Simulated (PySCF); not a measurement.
Al(Cl)(H)(SMe) (CH4AlClS), SMILES C[S][AlH][Cl]. Atoms are numbered in the order given.

```xyz
8

Al     0.6376    -0.4037     0.0000
Cl    -0.1756    -2.3470     0.0000
H      2.1941    -0.1738     0.0000
S     -0.7499     1.2651     0.0000
C      0.4259     2.6892     0.0000
H      0.2356     3.2927    -0.8972
H      0.2356     3.2927     0.8972
H      1.4744     2.3584     0.0000
```

Coordinates come from a TPSSh-D3(BJ)/def2-SVP optimisation. The values are those of a single conformer.

Method: B3LYP/def2-TZVP (PySCF).

ESP charges are fitted to the potential on shells at 1.4 to 2.0 van der Waals radii. Atomic charges (e):

```tsv
atom	Löwdin	Mulliken	ESP fit	meta-Löwdin	IAO
Al1	-0.41	0.44	0.63	0.65	0.78
Cl2	0.27	-0.26	-0.26	-0.33	-0.36
H3	-0.11	-0.10	-0.19	-0.15	-0.21
S4	0.40	-0.19	-0.29	-0.20	-0.21
C5	-0.48	-0.31	-0.28	-0.37	-0.47
H6	0.11	0.14	0.14	0.13	0.16
H7	0.11	0.14	0.14	0.13	0.16
H8	0.11	0.13	0.10	0.12	0.15
```
